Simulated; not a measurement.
Th3+, configuration [Hg] 5f1 6p5.75 7p0.25 (fractional occupations, a model configuration). All-electron calculation, scalar-relativistic Kohn-Sham, r2SCAN, spin-polarised, spherical densities, finite nucleus; open shells are filled with parallel spins first (spin-orbit coupling, left out, can overturn this in heavy ions); meta-GGA in the generalised Kohn-Sham scheme; Fermi nuclear charge, rms radius 5.7848 fm. Program: a radial shooting solver on a logarithmic mesh with Libxc functionals.

X-ray form factor f0, the Fourier transform of the density (f0(0) = 87):

sin(theta)/lambda (1/angstrom)  f0 (electrons)
0.05                                    85.999
0.1                                     83.306
0.15                                    79.562
0.2                                     75.351
0.25                                    71.104
0.3                                     67.091
0.4                                     60.088
0.5                                     54.225
0.6                                     49.125
0.8                                     40.731
1                                       34.364
1.25                                    28.226
1.5                                     23.382
2                                       17.038

The calculation behind this took 0.38 s (wall time) on one thread (processor not recorded).
